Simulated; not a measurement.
C2H5NSe (`CC(=N)[SeH]`). The species carries charge 0 and has multiplicity 1. Geometry: relaxed with PBE0-D4/def2-TZVP. It is one conformer, not always the lowest.

```xyz
9

C    -0.573   -0.657   -0.578
C    -0.066    0.323    0.427
N    -0.814    0.797    1.321
Se    1.803    0.815    0.272
H    -0.013   -1.593   -0.516
H    -0.454   -0.265   -1.590
H    -1.628   -0.850   -0.383
H    -0.347    1.454    1.943
H     2.092   -0.024   -0.896
```

What is the dipole moment at ωB97M-V/def2-TZVPP? (Best estimate.)

The program gave: 1.70 D, with components (0.96, -0.68, -1.24) D in this frame, pointing from negative to positive charge.

And with PBE, r2SCAN, B3LYP? (Estimate.)

The calculation gave: PBE 1.58 D, r2SCAN 1.67 D, B3LYP 1.68 D.

Give the Mulliken charges with ωB97M-V, r2SCAN, PBE in def2-TZVPP. (Estimate.)

The calculation gave: 
| atom | ωB97M-V | r2SCAN | PBE |
| --- | --- | --- | --- |
| C1 | -0.29 | -0.11 | -0.22 |
| C2 | 0.03 | 0.06 | -0.01 |
| N3 | -0.22 | -0.28 | -0.21 |
| Se4 | -0.06 | -0.07 | -0.06 |
| H5 | 0.12 | 0.07 | 0.10 |
| H6 | 0.12 | 0.07 | 0.10 |
| H7 | 0.11 | 0.07 | 0.10 |
| H8 | 0.12 | 0.15 | 0.15 |
| H9 | 0.06 | 0.04 | 0.04 |

B3LYP here is the variant with VWN-RPA as its local correlation; programs differ in this.

Wall-clock times of runs on this molecule (9 atoms): PBE0-D4/def2-TZVPP single point, 2.2 s; B97M-V/def2-TZVPP single point, 7 s; wB97M-V/def2-TZVPP single point, 8 s; PBE0-D4/def2-TZVP relaxation, 16 s; PBE0-D4/def2-TZVP vibrational analysis, 84 s. They ran on 4 threads of Arm Neoverse V2. The hosts were shared, so the times are rough. The program was a development build.
